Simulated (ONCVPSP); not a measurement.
## Al: ONCV pseudisation with PBE, scalar-relativistic reference atom.

The input file (ONCVPSP 4.0.1):

```
# ATOM AND REFERENCE CONFIGURATION
# atsym  z   nc   nv     iexc    psfile
  Al 13.00    3    2        4      upf
#
#   n    l    f
    1    0    2.00
    2    0    2.00
    2    1    6.00
    3    0    2.00
    3    1    1.00
#
# PSEUDOPOTENTIAL AND OPTIMIZATION
# lmax
    2
#
#   l,   rc,      ep,       ncon, nbas, qcut
    0    1.90    0.00    4    8    3.10
    1    2.70    0.00    4    7    2.90
    2    2.15    0.07    3    7    4.80
#
# LOCAL POTENTIAL
# lloc, lpopt,  rc(5),   dvloc0
    4    5    1.85   -1.00
#
# VANDERBILT-KLEINMAN-BYLANDER PROJECTORs
# l, nproj, debl
    0    2    3.70
    1    2    1.70
    2    2    3.20
#
# MODEL CORE CHARGE
# icmod, fcfact, rcfact
    0    0.00    0.00
#
# LOG DERIVATIVE ANALYSIS
# epsh1, epsh2, depsh
   -2.00    5.00    0.02
#
# OUTPUT GRID
# rlmax, drl
    6.00    0.01
#
# TEST CONFIGURATIONS
# ncnf
    4
# nvcnf
#   n    l    f
    2
    3    0    2.00
    3    1    0.00
#
    2
    3    0    1.00
    3    1    0.00
#
    2
    3    0    2.00
    3    1    0.50
#
    2
    3    0    1.00
    3    1    2.00
#
```

Command:

```bash
oncvpsp.x < Al.dat > Al.out
```

Resulting log (shortened: citation, most of the input echo, consistency checks and plot data are left out):

```
ONCVPSP  (Optimized Norm-Conservinng Vanderbilt PSeudopotential)
scalar-relativistic version 4.0.1

#   n    l    f        energy (Ha)
    1    0    2.00    -5.5533531E+01
    2    0    2.00    -3.9749958E+00
    2    1    6.00    -2.5593353E+00
    3    0    2.00    -2.8491419E-01
    3    1    1.00    -9.9667823E-02

Reference configufation results
  iterations    25
  all-electron total energy (Ha)   -2.42684666D+02

Begin loop to  construct optimized pseudo wave functions
and semi-local pseudopoentials for all angular momenta

   Wellstate for l =  0  n =  5
     eigenvalue =   3.4151
     asymptotic potential =   3.9151
     half-point radius =  3.1301

Calculating optimized projector #   1

 for l=   0

    Fraction of norm inside rc  0.279174
    Optimizing pswf for qcut=   3.10 a_B^-1,  ecut=   4.81 Ha
    Residual kinetic energy error=  1.78D-03 Ha

    Energy error per electron        Cutoff
         Ha          eV             Ha
         0.01000     0.27211        3.13
         0.00100     0.02721        5.70
         0.00010     0.00272       34.38
         0.00001     0.00027       46.63

Calculating optimized projector #   2

 for l=   0

    Fraction of norm inside rc  0.139109
    Optimizing pswf for qcut=   3.10 a_B^-1,  ecut=   4.81 Ha
    Residual kinetic energy error=  2.18D-01 Ha

    Energy error per electron        Cutoff
         Ha          eV             Ha
         0.01000     0.27211       14.27
         0.00100     0.02721       50.46
         0.00010     0.00272       62.21
         0.00001     0.00027       69.10

   Wellstate for l =  1  n =  5
     eigenvalue =   1.6003
     asymptotic potential =   2.1003
     half-point radius =  4.7622

Calculating optimized projector #   1

 for l=   1

    Fraction of norm inside rc  0.360382
    Optimizing pswf for qcut=   2.91 a_B^-1,  ecut=   4.22 Ha
    Residual kinetic energy error=  2.72D-05 Ha

    Energy error per electron        Cutoff
         Ha          eV             Ha
         0.01000     0.27211        1.25
         0.00100     0.02721        2.05
         0.00010     0.00272        2.78
         0.00001     0.00027        9.76

Calculating optimized projector #   2

 for l=   1

    Fraction of norm inside rc  0.214246
    Optimizing pswf for qcut=   2.91 a_B^-1,  ecut=   4.22 Ha
    Residual kinetic energy error=  2.13D-03 Ha

    Energy error per electron        Cutoff
         Ha          eV             Ha
         0.01000     0.27211        3.37
         0.00100     0.02721        4.97
         0.00010     0.00272       14.46
         0.00001     0.00027       25.21

   Wellstate for l =  2  n =  3
     eigenvalue =   0.0700
     asymptotic potential =   0.5700
     half-point radius = 14.8441

   Wellstate for l =  2  n =  5
     eigenvalue =   3.2700
     asymptotic potential =   3.7700
     half-point radius =  3.4196

Calculating optimized projector #   1

 for l=   2

    Fraction of norm inside rc  0.025214
    Optimizing pswf for qcut=   4.79 a_B^-1,  ecut=  11.49 Ha
    Residual kinetic energy error=  2.93D-06 Ha

    Energy error per electron        Cutoff
         Ha          eV             Ha
         0.01000     0.27211        1.36
         0.00100     0.02721        4.20
         0.00010     0.00272        7.50
         0.00001     0.00027       10.12

Calculating optimized projector #   2

 for l=   2

    Fraction of norm inside rc  0.252779
    Optimizing pswf for qcut=   4.79 a_B^-1,  ecut=  11.49 Ha
    Residual kinetic energy error=  1.61D-02 Ha

    Energy error per electron        Cutoff
         Ha          eV             Ha
         0.01000     0.27211       12.52
         0.00100     0.02721       46.93
         0.00010     0.00272       69.76

Construct Vanderbilt / Kleinmman-Bylander projectors

B matrix Hermiticity error, ll=   0
   1   2   -1.3650E-04

  Orthonormal projector coefficients  5.8634E+00  1.2162E+00

B matrix Hermiticity error, ll=   1
   1   2   -3.4509E-05

  Orthonormal projector coefficients  1.6327E+00  2.5224E-01

B matrix Hermiticity error, ll=   2
   1   2   -5.9550E-06

  Orthonormal projector coefficients -2.3127E+00 -4.0901E-01

Pseudoatom total energy   -1.937321

Diagnostic tests using Vanderbilt-Kleinman-Bylander pseudopotentials
  1 or more projectors used as specified by nproj input data

   l    rcore       rmatch      e in        delta e   norm test  slope test

   0   1.9036093   1.9614070  -0.2849142  -0.0000007   1.0000124   0.9999961
   0   1.9036093   1.9614070   3.4150858   0.0000445   1.0002086   1.0002086

   1   2.7093098   2.7915704  -0.0996678  -0.0000001   1.0000069   1.0000191
   1   2.7093098   2.7915704   1.6003322   0.0000137   1.0000666   1.0000666

   2   2.1584173   2.2239515   0.0700000  -0.0000510   0.9999871   0.9999871
   2   2.1584173   2.2239515   3.2700000  -0.0003901   1.0001486   1.0001486

 Testing for bound ghosts
   n   l    E NL Schr. Eq   E Basis Diag.   E Cutoff

   1   0       -0.284915       -0.275895     71.82

   2   1       -0.099668       -0.095181     30.09

 Testing for highly-localized positive-energy ghosts
       l    <radius>/rc     E Basis Diag.   E Cutoff

       0        0.666217        5.492326     71.82  WARNING - GHOST(+)

Test configuration 0

   n   l     f        eae           eps        diff
   1   0  2.0000  -55.53353116
   2   0  2.0000   -3.97499583
   2   1  6.0000   -2.55933530
   3   0  2.0000   -0.28491419   -0.28491491   -7.21D-07
   3   1  1.0000   -0.09966782   -0.09966794   -1.19D-07

    Total energies and differences
      AE_ref= -2.42684666D+02  AE_tst= -2.42684666D+02  dif=  0.00D+00
      PS_ref= -1.93732102D+00  PS_tst= -1.93732102D+00  dif=  2.66D-15
      PSP excitation error= -2.66D-15

Test configuration 1

   n   l     f        eae           eps        diff
   1   0  2.0000  -55.84548693
   2   0  2.0000   -4.28139008
   2   1  6.0000   -2.86614977
   3   0  2.0000   -0.54427607   -0.54458588   -3.10D-04

    Total energies and differences
      AE_ref= -2.42684666D+02  AE_tst= -2.42472946D+02  dif=  2.12D-01
      PS_ref= -1.93732102D+00  PS_tst= -1.72546212D+00  dif=  2.12D-01
      PSP excitation error= -1.38D-04

Test configuration 2

   n   l     f        eae           eps        diff
   1   0  2.0000  -56.31071886
   2   0  2.0000   -4.73212529
   2   1  6.0000   -3.31704612
   3   0  1.0000   -0.87271849   -0.86949833    3.22D-03

    Total energies and differences
      AE_ref= -2.42684666D+02  AE_tst= -2.41766424D+02  dif=  9.18D-01
      PS_ref= -1.93732102D+00  PS_tst= -1.01959651D+00  dif=  9.18D-01
      PSP excitation error=  5.17D-04

Test configuration 3

   n   l     f        eae           eps        diff
   1   0  2.0000  -55.67649395
   2   0  2.0000   -4.11605573
   2   1  6.0000   -2.70055887
   3   0  2.0000   -0.40769662   -0.40781184   -1.15D-04
   3   1  0.5000   -0.20951108   -0.20961933   -1.08D-04

    Total energies and differences
      AE_ref= -2.42684666D+02  AE_tst= -2.42608023D+02  dif=  7.66D-02
      PS_ref= -1.93732102D+00  PS_tst= -1.86065235D+00  dif=  7.67D-02
      PSP excitation error= -2.49D-05

Test configuration 4

   n   l     f        eae           eps        diff
   1   0  2.0000  -55.60231378
   2   0  2.0000   -4.04183156
   2   1  6.0000   -2.62575839
   3   0  1.0000   -0.31508232   -0.31450651    5.76D-04
   3   1  2.0000   -0.12285761   -0.12281674    4.09D-05

    Total energies and differences
      AE_ref= -2.42684666D+02  AE_tst= -2.42495805D+02  dif=  1.89D-01
      PS_ref= -1.93732102D+00  PS_tst= -1.74870196D+00  dif=  1.89D-01
      PSP excitation error=  2.43D-04
```

The run took about 4.4 s on one core of a shared server CPU.
